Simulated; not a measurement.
The numbers below are computed, except where a source is named.
Ac37+, 52 electrons, occupied as [Kr] 4d10 5s2 5p4 (not the ground configuration). Code: a radial shooting solver on a logarithmic mesh with Libxc functionals. Model: scalar-relativistic Kohn-Sham, LDA (Slater exchange, Perdew-Wang correlation), spin-unpolarised, spherical densities, point nucleus.

Normalised radial functions P(r) = r R(r), r in bohr:

r               3p
0.0006419   0.0090
0.0007295   0.0111
0.0008291   0.0136
0.0009424   0.0168
0.001071    0.0206
0.001227    0.0256
0.001395    0.0315
0.001585    0.0387
0.001802    0.0475
0.002048    0.0583
0.002327    0.0715
0.002645    0.0875
0.003006    0.1071
0.003417    0.1310
0.003883    0.1598
0.004449    0.1970
0.005056    0.2394
0.005747    0.2899
0.006531    0.3499
0.007423    0.4205
0.008437    0.5029
0.009589    0.5978
0.0109      0.7057
0.01239     0.8262
0.01408     0.9580
0.016       1.0982
0.01833     1.2507
0.02083     1.3899
0.02368     1.5143
0.02691     1.6104
0.03059     1.6618
0.03477     1.6498
0.03951     1.5552
0.04491     1.3603
0.05104     1.0528
0.05801     0.6297
0.06646     0.0655
0.07554    -0.5442
0.08585    -1.1832
0.09758    -1.7907
0.1109     -2.2983
0.126      -2.6426
0.1433     -2.7788
0.1628     -2.6932
0.1851     -2.4094
0.2103     -1.9854
0.239      -1.4998
0.2739     -1.0046
0.3113     -0.6196
0.3538     -0.3413
0.4021     -0.1658
0.457      -0.0700
0.5194     -0.0253
0.5903     -0.0077
0.6709     -0.0019
0.7625     -0.0004
0.8667     -0.0001
0.9929     0.0000
1.128      0.0000
1.283      0.0000
1.458      0.0000
1.657      0.0000
1.883      0.0000

3p: eigenvalue -5606.2 eV, 1 radial node at r = 0.0674 bohr, <r> = 0.158 bohr, 90 % of the charge inside 0.236 bohr.

Time and hardware: the run behind this took 0.11 s (wall time) on one thread (processor not recorded).
